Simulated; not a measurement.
Program: an electronic-structure code. Geometries: PBE0-D4/def2-TZVP. ΔE: electronic, gas phase. CCSD(T)/CBS is the MP2 limit (def2-TZVPP, def2-QZVPP) plus CCSD(T) − MP2 in def2-TZVPP, frozen cores. Functionals use def2-TZVPP. B3LYP here is the variant with VWN-RPA as its local correlation; programs differ in this. For Ga outer-core shells are correlated without core-valence functions, which leaves a few kJ/mol of doubt a bond. Scalar relativity is left out up to krypton. Each species was taken in one conformer, which may not be the lowest.

Consider the substitution at a C–Ga bond: `C[CH](C)[Ga]([OH])[SH]` + `NB(N)O` → `CC(C)OB(N)N` + `[OH][GaH][SH]`.

| level | ΔE (kJ/mol) | difference from CCSD(T)/CBS |
| --- | --- | --- |
| PBE-D4 | 46.5 | -6.5 |
| r2SCAN-D4 | 41.4 | -11.6 |
| PBE0-D4 | 45.4 | -7.6 |
| B3LYP-D4 | 42.3 | -10.7 |
| ωB97X-V | 36.6 | -16.4 |
| ωB97M-V | 40.1 | -12.9 |
| B2PLYP | 43.8 | -9.2 |
| PBE | 45.4 | -7.6 |
| r2SCAN | 41.4 | -11.6 |
| PBE0 | 44.3 | -8.7 |
| B3LYP | 40.0 | -13.0 |
| HF/def2-TZVPP | 27.9 | -25.1 |
| MP2/def2-TZVPP | 55.2 | 2.2 |
| SCS-MP2/def2-TZVPP | 48.6 | -4.4 |
| CCSD/def2-TZVPP | 44.9 | -8.1 |
| CCSD(T)/def2-TZVPP | 46.2 | -6.8 |
| HF/def2-QZVPP | 27.0 | -26.0 |
| MP2/def2-QZVPP | 58.8 | 5.8 |
| SCS-MP2/def2-QZVPP | 51.8 | -1.2 |
| HF/CBS(def2) | 26.9 | -26.1 |
| MP2/CBS(def2) | 62.0 | 9.0 |
| CCSD/CBS(def2) | 51.7 | -1.3 |
| CCSD(T)/CBS | 53.0 | 0 |

Largest T1 diagnostic among the species: 0.014.

In def2-TZVPP, CCSD(T) changes the Hartree–Fock value by +18.3 kJ/mol (the triples alone add +1.3 kJ/mol) and MP2 changes it by +27.3 kJ/mol.

CCSD(T)/CBS has its own doubt, a few kJ/mol and more with outer-core shells, so smaller differences from it don't rank the levels.

Wall-clock times of runs on species here (6 to 18 atoms): B3LYP-D4/def2-TZVPP single point (4 runs), 2.5 to 9.5 s each on 2 threads, plus one NVIDIA H100 GPU for 2 of the runs; PBE0-D4/def2-TZVP vibrational analysis (2 runs), 51 s to 1.8 min each on 2 threads. The processor was AMD EPYC 7R13 (where recorded). Some hosts and some GPUs were shared, and the program was a development build.
